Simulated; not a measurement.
Reactions of disiloxane, H6OSi2.

Program: an electronic-structure code. Geometries: PBE0-D4/def2-TZVP. ΔE: electronic, gas phase. CCSD(T)/CBS adds triple-zeta CCSD(T) − MP2 to the extrapolated MP2 energy (def2 sets, frozen cores). This one scheme is used for every species, atoms too. DFT in def2-TZVPP. Open shells (•) are unrestricted, without spin–orbit coupling. Spin–orbit coupling would lower the free atoms: a little for O, Si. For Ge outer-core shells are correlated without core-valence functions, so the limit isn't a true one: a few kJ/mol of doubt a bond, and 10 to 20 or more in all where bonds break to atoms. Scalar relativity is left out up to krypton. One conformer a species, not always the lowest.

```tsv
reaction	CCSD(T)/CBS(def2) (kJ/mol)
disiloxane + H• → `[SiH2]O[SiH3]`• + H₂	-47
disiloxane + `[SiH3]S[SiH2]S` → `[SiH3]S[SiH2]S[SiH3]` + silanol	34
disiloxane → H• + `[SiH2]O[SiH3]`•	?
disiloxane + `[SiH3][SiH2][SiH2][SiH2][GeH3]` → `[SiH3][SiH2][SiH2][SiH2][GeH2][SiH3]` + silanol	78
disiloxane + `FC1NCO1` → `FC1OCN1[SiH3]` + silanol	?
disiloxane + `OB(O)[SiH3]` → `OB([SiH3])O[SiH3]` + silanol	4
disiloxane + `B[SiH2]N` → `B[SiH2]N[SiH3]` + silanol	49
disiloxane → 6 H• + O• + 2 Si•	2929
disiloxane → H₂ + `[SiH]O[SiH3]`	?
```

Task: Fill in the missing values. (Best estimate.)

Result: Computed: disiloxane → H• + `[SiH2]O[SiH3]`•: +413.4 kJ/mol; disiloxane + `FC1NCO1` → `FC1OCN1[SiH3]` + silanol: +55.4 kJ/mol; disiloxane → H₂ + `[SiH]O[SiH3]`: +211.8 kJ/mol.

Largest T1 diagnostic: 0.014, for `[SiH]O[SiH3]`.

Wall times of runs on species here (2 to 20 atoms): PBE0-D4/def2-TZVPP single point (15 runs), 0.05 to 8 s each on 2 to 4 threads, plus one NVIDIA H100 GPU for 3 of the runs; PBE0-D4/def2-TZVP vibrational analysis (9 runs), 0.15 s to 3 min each on 2 to 4 threads. They ran on various AMD EPYC, Arm Neoverse and Intel Xeon processors (where recorded). Some hosts and some GPUs were shared, so the times are rough. The program was a development build.
